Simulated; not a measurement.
Reactions of C3H6ClN, SMILES `CN=CCCl`.

Computed with an electronic-structure code on PBE0-D4/def2-TZVP structures; ΔE is electronic, products minus reactants. CBS: MP2 limit from def2 TZ/QZ plus the TZ coupled-cluster correction, frozen cores. This one scheme is used for every species. Double bonds are as drawn, so ΔE can hold a change between cis and trans. DFT in def2-TZVPP. For Ge outer-core shells are correlated without core-valence functions, which leaves a few kJ/mol of doubt a bond. Scalar relativity is left out up to krypton. Each species was taken in one conformer, which may not be the lowest. Close contacts that the SMILES don't draw, and that count in the energies: Cl···Al 2.57 Å in `O[Si](F)([AlH2])CCl`.

| reaction | MP2/CBS(def2) (kJ/mol) | ωB97M-V (kJ/mol) | CCSD/CBS(def2) (kJ/mol) | B2PLYP (kJ/mol) | CCSD(T)/CBS(def2) (kJ/mol) |
| --- | --- | --- | --- | --- | --- |
| `C/N=C\CCl` + GeH₄ → `C/N=[CH]\[GeH3]` + `CCl` | -13 | -9 | -12 | -10 | -13 |
| `C/N=C\CCl` + `O[SiH](F)[AlH2]` → `O[Si](F)([AlH2])CCl` + `C=NC` | -60 | -66 | -57 | -53 | -60 |
| `C/N=C\CCl` + `C1=C[SiH2]1` → `ClCC1=C[SiH2]1` + `C=NC` | -15 | -12 | -13 | -14 | -13 |
| `C/N=C\CCl` + `NB(N)O` → `COB(N)N` + `N=CCCl` | 23 | 15 | 18 | 18 | 19 |
| `C/N=C\CCl` + H–F → `C/N=C\F` + `CCl` | 14 | -9 | 5 | -10 | 7 |
| `C/N=C\CCl` + `OB(S)S` → `COB(S)S` + `N=CCCl` | 16 | 11 | 14 | 14 | 13 |

Largest T1 diagnostic: 0.013, for `OB(S)S`.

Wall-clock times of runs on species here (2 to 12 atoms): PBE0-D4/def2-TZVPP single point (16 runs), 0.15 to 6 s each; PBE0-D4/def2-TZVP vibrational analysis (12 runs), 1.2 s to 4.8 min each. They ran on 2 to 4 threads of various AMD EPYC, Arm Neoverse and Intel Xeon processors (where recorded). Some hosts were shared, and the program was a development build.
